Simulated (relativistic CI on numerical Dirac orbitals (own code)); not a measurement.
## Inner-shell lines of Cm XCIII

Computed by Dirac-Coulomb-Breit CI, KLI orbitals optimised for each configuration, model QED, unscaled Slater integrals (own radial code, finite nucleus).

CI space: 1s2 2s2, 1s 2s2 2p, 1s 2s2 3p, 1s2 2s 2p, 1s 2s 2p2, 1s 2s 2p 3p. Levels of other configurations are missing.

The table holds the strongest lines. The upper levels have an inner-shell vacancy. Auger decay, open to those above the ionisation limit, is not computed, and radiative decays to configurations outside the model are missing too. Absolute energies can be off by a few tenths of a per cent, so close lines can change order. LS names give the leading component, which can be well under half, for lower levels too. Brackets number the levels in order of energy.

```csv
λ (Å),Upper,Lower,A (s⁻¹),gA (s⁻¹)
0.117285,1s 2s 2p2 5P_1 [8],1s2 2s 2p 3P°_1 [3],3.53e+16,1.06e+17
0.11724,1s 2s 2p2 5P_1 [8],1s2 2s 2p 3P°_0 [2],1.80e+16,5.39e+16
0.117204,1s 2s 2p2 3D_3 [11],1s2 2s 2p 3P°_2 [4],3.55e+16,2.48e+17
0.11719,1s 2s 2p2 3D_2 [15],1s2 2s 2p 1P°_1 [5],2.32e+16,1.16e+17
0.117183,1s 2s 2p2 5P_2 [12],1s2 2s 2p 3P°_2 [4],2.44e+16,1.22e+17
0.117172,1s 2s2 2p 3P°_1 [6],1s2 2s2 1S_0 [1],3.63e+16,1.09e+17
0.117117,1s 2s 2p2 3D_1 [17],1s2 2s 2p 1P°_1 [5],2.56e+16,7.68e+16
0.117079,1s 2s 2p2 5P_1 [14],1s2 2s 2p 3P°_2 [4],2.27e+16,6.80e+16
0.116967,1s 2s 2p2 3P_0 [9],1s2 2s 2p 3P°_1 [3],5.37e+16,5.37e+16
0.11691,1s 2s 2p2 1D_2 [18],1s2 2s 2p 1P°_1 [5],1.17e+16,5.84e+16
0.116767,1s 2s 2p2 1D_2 [18],1s2 2s 2p 3P°_2 [4],9.13e+15,4.57e+16
0.111746,1s 2s 2p2 5P_1 [14],1s2 2s 2p 3P°_1 [3],2.85e+16,8.54e+16
0.111716,1s 2s 2p2 3D_2 [15],1s2 2s 2p 3P°_1 [3],3.08e+16,1.54e+17
0.111705,1s 2s 2p2 5P_1 [14],1s2 2s 2p 3P°_0 [2],2.33e+16,6.99e+16
0.111676,1s 2s 2p2 3P_0 [16],1s2 2s 2p 3P°_1 [3],5.79e+16,5.79e+16
0.111649,1s 2s 2p2 3D_1 [17],1s2 2s 2p 3P°_1 [3],2.06e+16,6.18e+16
0.111637,1s 2s 2p2 5P_3 [20],1s2 2s 2p 3P°_2 [4],1.53e+16,1.07e+17
0.111608,1s 2s 2p2 3D_1 [17],1s2 2s 2p 3P°_0 [2],3.43e+16,1.03e+17
0.111527,1s 2s2 2p 1P°_1 [13],1s2 2s2 1S_0 [1],5.88e+16,1.76e+17
0.111521,1s 2s 2p2 1P_1 [23],1s2 2s 2p 1P°_1 [5],7.44e+16,2.23e+17
0.111495,1s 2s 2p2 3P_2 [21],1s2 2s 2p 3P°_2 [4],6.89e+16,3.44e+17
0.111461,1s 2s 2p2 1D_2 [18],1s2 2s 2p 3P°_1 [3],2.12e+16,1.06e+17
0.11144,1s 2s 2p2 3S_1 [22],1s2 2s 2p 3P°_2 [4],3.68e+16,1.10e+17
0.11139,1s 2s 2p2 1P_1 [23],1s2 2s 2p 3P°_2 [4],1.39e+16,4.18e+16
0.111375,1s 2s 2p2 3P_2 [24],1s2 2s 2p 1P°_1 [5],1.99e+16,9.94e+16
0.111284,1s 2s 2p2 1S_0 [25],1s2 2s 2p 1P°_1 [5],4.10e+16,4.10e+16
0.111244,1s 2s 2p2 3P_2 [24],1s2 2s 2p 3P°_2 [4],1.03e+16,5.13e+16
0.0979562,1s 2s 2p 3p 3D_3 [44],1s2 2s 2p 3P°_2 [4],7.40e+15,5.18e+16
0.0969166,1s 2s 2p 3p 3S_1 [38],1s2 2s 2p 3P°_1 [3],1.32e+16,3.96e+16
0.0968496,1s 2s 2p 3p 3D_1 [41],1s2 2s 2p 3P°_0 [2],1.54e+16,4.62e+16
0.0967647,1s 2s 2p 3p 3P_2 [53],1s2 2s 2p 3P°_2 [4],8.92e+15,4.46e+16
0.0967527,1s 2s 2p 3p 5P_3 [54],1s2 2s 2p 3P°_2 [4],7.59e+15,5.31e+16
0.0967404,1s 2s 2p 3p 3P_1 [55],1s2 2s 2p 3P°_2 [4],1.51e+16,4.52e+16
0.0967009,1s 2s2 3p 1P°_1 [36],1s2 2s2 1S_0 [1],1.65e+16,4.95e+16
0.0966751,1s 2s 2p 3p 3D_2 [43],1s2 2s 2p 3P°_1 [3],8.06e+15,4.03e+16
```

The run behind this took 0.58 s of wall time on one thread (processor not recorded).
